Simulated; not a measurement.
Dy2+, configuration [Xe] 4f10.

All-electron calculation, scalar-relativistic Kohn-Sham, exchange-only LDA, spin-polarised, spherical densities, finite nucleus; open shells are filled with parallel spins first (spin-orbit coupling, left out, can overturn this in heavy ions); Fermi nuclear charge, rms radius 5.2218 fm. Program: a radial shooting solver on a logarithmic mesh with Libxc functionals.

Energy parts (hartree):
total: -12141.1617
kinetic: 13098.2376
electron-nucleus: -29696.2892
Hartree: 4705.1492
exchange: -248.2594

Orbitals (lengths in bohr, moments of r in powers of bohr):
| orbital | occ. | eigenvalue (hartree) | <r^4> | <r> | <1/r> |
|---|---|---|---|---|---|
| 1s up | 1 | -1970.211 | 9.941e-07 | 0.02113 | 74.49 |
| 1s down | 1 | -1970.211 | 9.941e-07 | 0.02113 | 74.49 |
| 2s up | 1 | -328.4982 | 0.0001563 | 0.08984 | 17.31 |
| 2s down | 1 | -328.4958 | 0.0001563 | 0.08984 | 17.31 |
| 2p up | 3 | -291.6897 | 0.0001176 | 0.07948 | 16.09 |
| 2p down | 3 | -291.6879 | 0.0001176 | 0.07948 | 16.09 |
| 3s up | 1 | -73.46938 | 0.005989 | 0.2349 | 6.366 |
| 3s down | 1 | -73.40699 | 0.005977 | 0.2348 | 6.370 |
| 3p up | 3 | -62.16539 | 0.006292 | 0.2337 | 5.970 |
| 3p down | 3 | -62.10342 | 0.006277 | 0.2335 | 5.974 |
| 3d up | 5 | -47.57761 | 0.004974 | 0.2123 | 5.665 |
| 3d down | 5 | -47.52936 | 0.004957 | 0.2121 | 5.668 |
| 4s up | 1 | -14.92667 | 0.1469 | 0.5303 | 2.689 |
| 4s down | 1 | -14.79110 | 0.1470 | 0.5304 | 2.689 |
| 4p up | 3 | -11.20260 | 0.1938 | 0.5621 | 2.466 |
| 4p down | 3 | -11.06838 | 0.1942 | 0.5622 | 2.465 |
| 4d up | 5 | -6.12715 | 0.3059 | 0.6101 | 2.174 |
| 4d down | 5 | -5.99529 | 0.3084 | 0.6108 | 2.171 |
| 4f up | 7 | -0.62833 | 3.102 | 0.8558 | 1.569 |
| 4f down | 3 | -0.51404 | 4.509 | 0.8976 | 1.532 |
| 5s up | 1 | -2.29932 | 5.335 | 1.295 | 1.025 |
| 5s down | 1 | -2.22865 | 5.576 | 1.308 | 1.013 |
| 5p up | 3 | -1.42414 | 11.11 | 1.530 | 0.8538 |
| 5p down | 3 | -1.37169 | 11.86 | 1.553 | 0.8396 |
| 5d up | 0 | -0.47039 | 93.24 | 2.473 | 0.5192 |
| 5d down | 0 | -0.45161 | 106.4 | 2.554 | 0.5012 |
| 6s up | 0 | -0.50743 | 244.9 | 3.394 | 0.3731 |
| 6s down | 0 | -0.49932 | 258.1 | 3.439 | 0.3683 |

The highest occupied level is 4f down at -13.988 eV. The density falls to 0.001 e/bohr^3 at r = 3.42 bohr. Spin moment in Bohr magnetons: 4. Summed over all electrons, <r^2> = 38.56 bohr^2, which gives a Langevin (diamagnetic) susceptibility term of -30.5 x 10^-6 cm^3/mol. For comparison, the ionisation energy in NIST's Atomic Spectra Database is 22.89 eV (semi-empirical). In exact Kohn-Sham theory the highest level is minus the ionisation energy, but local and semilocal functionals leave it too shallow, through self-interaction and a potential that decays too fast; potentials with the right tail come closer. The spin density at the nucleus is -0.16 e/bohr^3 (1s 0.01, 2s -1.01, 3s -10.38, 4s 1.21, 5s 10.02). The electron density at the nucleus is 7.744e+05 e/bohr^3 (large components only).

The calculation behind this took 0.34 s on one thread (processor not recorded).
